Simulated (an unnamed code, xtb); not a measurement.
**Two structures of CH2AlBrSi**

Structure I: `[Br][Al]1[CH]=[SiH]1`, a singlet. Structure II: a singlet given by its coordinates. Both are isolated molecules in the gas phase, relaxed with PBE0-D3(BJ)/def2-SVP.

I (Å):

| atom | x (Å) | y (Å) | z (Å) |
| --- | --- | --- | --- |
| C | 1.5857 | 1.2006 | -0.2473 |
| Al | -0.2488 | 1.0202 | 0.1277 |
| Br | -2.3478 | 1.8051 | 0.1617 |
| Si | 1.4576 | -0.4338 | 0.4248 |
| H | 2.3756 | 1.8524 | -0.6376 |
| H | 2.5748 | -1.4230 | 0.6342 |

II (Å):

```xyz
6

C     0.9542    1.2156   -0.8694
Al    0.9176   -0.1314    0.4495
Br    0.7385    0.9569    2.4913
Si    0.8398    2.7176   -0.0272
H     1.0337    1.0277   -1.9472
H     0.9773   -1.7079    0.4692
```

Close contacts (Å): C1–Al2 1.89, C1–Si4 1.73, Al2–Br3 2.32, Al2–Si4 2.89, C1–H5 1.10, Al2–H6 1.58.

Energies in hartree; the thermal terms are from PBE0-D3(BJ)/def2-SVP harmonic frequencies (ideal gas, rigid rotor, one conformer each, 400 K, 1 atm) and include the zero-point energy:

|  | I | II |
| --- | --- | --- |
| E, CCSD(T)/def2-TZVP | −3142.980124 | −3142.994710 |
| zero-point energy | 0.024526 | 0.022877 |
| H(400 K) − E | 0.034512 | 0.033432 |
| G(400 K) − E | −0.019603 | −0.022875 |

Question: Work out ΔE, ΔE₀, ΔH and ΔG for I → II in kcal/mol (1 Eh = 627.51 kcal/mol) and the equilibrium ratio [II]/[I].

Answer: 1. ΔE = −3142.994710 − (−3142.980124) = −0.014586 Eh = −9.15 kcal/mol.
2. ΔE₀ = ΔE + ΔZPE = −0.014586 + (−0.001649) Eh = −10.19 kcal/mol.
3. ΔH = ΔE + (−0.001080) Eh = −9.83 kcal/mol.
4. ΔG = ΔE + (−0.003272) Eh = −11.21 kcal/mol, so ΔS = (ΔH − ΔG)/T = +14.4 J/(mol K).
5. kT = 1.2667 mEh, so K = [II]/[I] = exp(−ΔG/kT) = exp(+14.10) ≈ 1.3 × 10^6.

Structure II is favoured at this temperature. An error of 1 kcal/mol in ΔG would change K by a factor of 3.5. Mirror images and further conformers aren't counted.

Other levels gave ΔE = −7.6 (PBE0-D3(BJ)/def2-SVP); −13.7 (HF/def2-TZVP); −8.2 (MP2/def2-TZVP) kcal/mol. The correlated steps freeze 20 core orbitals; the filled d shell of Br is correlated, in a basis made for valence electrons. Programs: unnamed code.
